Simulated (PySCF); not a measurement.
At(SH)3 at several levels of theory

Computed with PySCF 2.14.0 (density fitting, no spin-orbit coupling) at the geometry relaxed with PBE:

```xyz
7
At(SH)3 (singlet)
At    0.4029    0.0172   -0.0455
S    -0.9108   -0.1131    2.2881
H    -0.9335    1.2442    2.4279
S    -0.9749    0.1978   -2.3374
H    -1.0597   -1.1566   -2.4793
S     3.0831   -0.0270   -0.0652
H     3.1280   -1.3896   -0.1175
```

```
level                                              basis    state  HOMO (eV)  gap (eV)  charge on At1 (e)  dipole about the centre of mass (D)  largest force component (eV/Å)
  PBE     At def2-SVP with ECP60, S def2-SVP, H def2-SVP  singlet      -6.12      2.48               0.45                                 0.89                            0.01
  PBE  At def2-TZVP with ECP60, S def2-TZVP, H def2-TZVP  singlet      -6.33      2.56               0.54                                 0.75                            0.31
```

Charges are Mulliken's, which hang on the basis. The relaxation used the grid (50, 194), these runs (75, 302) or, all-electron (x2c bases, spin-free X2C Hamiltonian), (99, 590).

Question: Order these levels, in the first row's basis, by the HOMO–LUMO gap they give here, smallest first.
A. BLYP
B. CAM-B3LYP
C. PBE0
D. TPSS

Answer: A (2.46 eV), D (2.60 eV), C (3.87 eV), B (5.59 eV).

Question: And their other results?

Answer: 
```json
{"level": "PBE0", "state": "singlet", "HOMO (eV)": "-7.06", "gap (eV)": "3.87", "charge on At1 (e)": "0.52", "dipole about the centre of mass (D)": "0.94", "largest force component (eV/Å)": "0.33"}
{"level": "CAM-B3LYP", "state": "singlet", "HOMO (eV)": "-7.85", "gap (eV)": "5.59", "charge on At1 (e)": "0.56", "dipole about the centre of mass (D)": "0.88", "largest force component (eV/Å)": "0.40"}
{"level": "BLYP", "state": "singlet", "HOMO (eV)": "-5.86", "gap (eV)": "2.46", "charge on At1 (e)": "0.45", "dipole about the centre of mass (D)": "0.81", "largest force component (eV/Å)": "0.31"}
{"level": "TPSS", "state": "singlet", "HOMO (eV)": "-6.30", "gap (eV)": "2.60", "charge on At1 (e)": "0.49", "dipole about the centre of mass (D)": "0.90", "largest force component (eV/Å)": "0.16"}
```

In the first row's basis the gap widens with exact exchange: 2.5 to 2.6 eV for BLYP, PBE, TPSS (none); 3.9 eV for PBE0 (a fixed share); 5.6 eV for CAM-B3LYP (rising or full at long range).

Timing: 6 timed runs behind this (inputs of 7 atoms) took 6.6 to 22 s of wall time each (median 10 s), on 2 threads of Arm Neoverse N1. The hosts were shared with other jobs.
